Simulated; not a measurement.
The dubnium ion Db4+, configuration [Rn] 5f14 6d1.

Method: scalar-relativistic Kohn-Sham, r2SCAN, spin-unpolarised, spherical densities, finite nucleus; meta-GGA in the generalised Kohn-Sham scheme; Fermi nuclear charge, rms radius 5.96 fm (estimated from 0.836 A^(1/3) + 0.57 fm); computed with a radial shooting solver on a logarithmic mesh with Libxc functionals.

Energy parts (eV):
part                       energy
total                 -1073493.81
kinetic                1351279.52
electron-nucleus      -2794859.39
Hartree                 386469.97
exchange-correlation    -16383.91

Orbitals (lengths in bohr, moments of r in powers of bohr; r(max) is where P^2 peaks; r(90%) holds 90 % of the orbital's charge):
| orbital | occ. | eigenvalue (eV) | r(max) | r(90%) |
|---|---|---|---|---|
| 1s | 2 | -161835.3 | 0.006211 | 0.0208 |
| 2s | 2 | -32013.67 | 0.03878 | 0.0730 |
| 2p | 6 | -25095.81 | 0.03475 | 0.0743 |
| 3s | 2 | -8462.061 | 0.1111 | 0.177 |
| 3p | 6 | -6591.427 | 0.1175 | 0.192 |
| 3d | 10 | -5291.260 | 0.09694 | 0.181 |
| 4s | 2 | -2358.736 | 0.2463 | 0.367 |
| 4p | 6 | -1750.129 | 0.2700 | 0.408 |
| 4d | 10 | -1252.202 | 0.2725 | 0.431 |
| 4f | 14 | -766.0630 | 0.2319 | 0.428 |
| 5s | 2 | -596.6164 | 0.4975 | 0.728 |
| 5p | 6 | -399.8542 | 0.5610 | 0.837 |
| 5d | 10 | -224.6151 | 0.6209 | 0.977 |
| 5f | 14 | -63.7241 | 0.7201 | 1.38 |
| 6s | 2 | -125.1301 | 1.024 | 1.57 |
| 6p | 6 | -76.9141 | 1.243 | 1.97 |
| 6d | 1 | -37.6661 | 1.657 | 2.85 |

The highest occupied level is 6d at -37.666 eV. Summed over all electrons, <r^2> = 44.33 bohr^2, which gives a Langevin (diamagnetic) susceptibility term of -35.1 x 10^-6 cm^3/mol. The electron density at the nucleus is 2.136e+07 e/bohr^3 (large components only). The density falls to 0.001 e/bohr^3 at r = 3.24 bohr. For comparison, the ionisation energy in NIST's Atomic Spectra Database is 43 eV (theoretical). In exact Kohn-Sham theory the highest level is minus the ionisation energy, but local and semilocal functionals leave it too shallow, through self-interaction and a potential that decays too fast; potentials with the right tail come closer.

Beside tabulated values, note that spin-unpolarised runs miss the spin-polarisation part of the exchange energy of open shells, and scalar-relativistic runs lack spin-orbit coupling.

Time and hardware: the calculation behind this took 0.16 s of wall time on one thread (processor not recorded).
